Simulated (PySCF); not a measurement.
## CmSi at ROHF

Computed with ROHF; PySCF, spin-free X2C with a Gaussian nucleus, basis sets Cm ANO-RCC-VDZP, Si ANO-RCC-VDZP.

```
state                                            : 2S+1 = 11, about 7.0 electrons in the 5f shell (Mulliken)
bond length                                      : 2.876 Å
harmonic wavenumber                              : 241 cm⁻¹
force constant                                   : 0.860 mdyn/Å
rotational constant Be                           : 0.08107 cm⁻¹
anharmonicity ωexe                               : 0.707 cm⁻¹
vibration–rotation constant αe                   : 0.000322 cm⁻¹
bond order (Mayer)                               : 1.20
dipole moment (positive dipole means Cm(−)Si(+)) : -3.25 D
```

These are scalar-relativistic numbers at best; spin–orbit coupling would shift them, the dissociation energy most. Hartree–Fock leaves out correlation, which carries a large part of most bond energies and some tenths to 1 eV of ionisation energies. The state is the lowest single determinant that the PBE0 search found; with open d or f shells the true ground state can be another one.
